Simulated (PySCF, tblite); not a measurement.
Isomers of C5H8ClSi (doublet state). Level: GFN2-xTB in tblite, geometry and Hessian alike; calculated harmonic values, unscaled, isolated species. Errors from tens to a few hundred cm⁻¹ against measured bands are possible. Modes of hydrogen on silicon can be 10 to 20 % off. One conformer each. Open shells enter through the occupations alone, without spin polarisation, and single modes of such species can be off by tens of per cent.

Electronic energies: B3LYP/pcH-1 single points on the GFN2-xTB geometries (PySCF, gas phase).

| SMILES | electronic energy, lowest = 0 (kJ/mol) |
| --- | --- |
| [H]/[C]=C1/C[C@H](CCl)[SiH2]1 | 101.4 |
| C=C1C[C](CCl)[SiH2]1 | 28.7 |
| C=C1C[C@@H]([CH]Cl)[SiH2]1 | 44.0 |
| C=C1C[C@H](CCl)[SiH]1 | 0.0 |

Task: How do GFN2-xTB zero-point energies change the relative energies?

Result: 
```csv
SMILES,ZPE (kJ/mol),of it from modes above 1550 cm⁻¹,electronic (kJ/mol),"with ZPE, lowest = 0 (kJ/mol)",lowest mode (cm⁻¹),rings
C=C1C[C@H](CCl)[SiH]1,293.1,149.4,0.0,0.0,44,1
C=C1C[C](CCl)[SiH2]1,279.2,144.3,28.7,14.8,41,1
C=C1C[C@@H]([CH]Cl)[SiH2]1,279.6,146.3,44.0,30.6,36,1
[H]/[C]=C1/C[C@H](CCl)[SiH2]1,281.0,146.0,101.4,89.3,18,1
```

The zero-point energies span 13.9 kJ/mol, from `C=C1C[C](CCl)[SiH2]1` to `C=C1C[C@H](CCl)[SiH]1`. The order is unchanged.

Task: And how do the electronic energies of GFN2-xTB itself compare?

Result: `C=C1C[C@H](CCl)[SiH]1` 0.0; `C=C1C[C](CCl)[SiH2]1` 27.3; `C=C1C[C@@H]([CH]Cl)[SiH2]1` 22.9; `[H]/[C]=C1/C[C@H](CCl)[SiH2]1` 77.3 kJ/mol, lowest = 0. Against the energies above, taken from the same isomer `C=C1C[C@H](CCl)[SiH]1`, the largest difference is 24.1 kJ/mol.

Task: What do entropy and thermal enthalpy add at 298.15 K and 1 bar (rigid rotor, harmonic oscillator, one conformer each)?

Result: 
```tsv
SMILES	point group	symmetry number	S (J/(mol K))	H − H(0) (kJ/mol)	ZPE + H − H(0) − TS (kJ/mol)
C=C1C[C@H](CCl)[SiH]1	C1	1	388.2	24.50	201.8
C=C1C[C](CCl)[SiH2]1	C1	1	400.7	25.96	185.7
C=C1C[C@@H]([CH]Cl)[SiH2]1	C1	1	396.6	25.89	187.3
```

S holds R ln(2S + 1) for the spin.

Not tabulated: `[H]/[C]=C1/C[C@H](CCl)[SiH2]1` (lowest mode only 18 cm⁻¹).

Wall-clock times with 15 atoms in the input: PySCF (4 runs), 72 s to 1.9 min each. They ran on one thread of Arm Neoverse V1 or Arm Neoverse V2. The hosts were shared with other jobs.
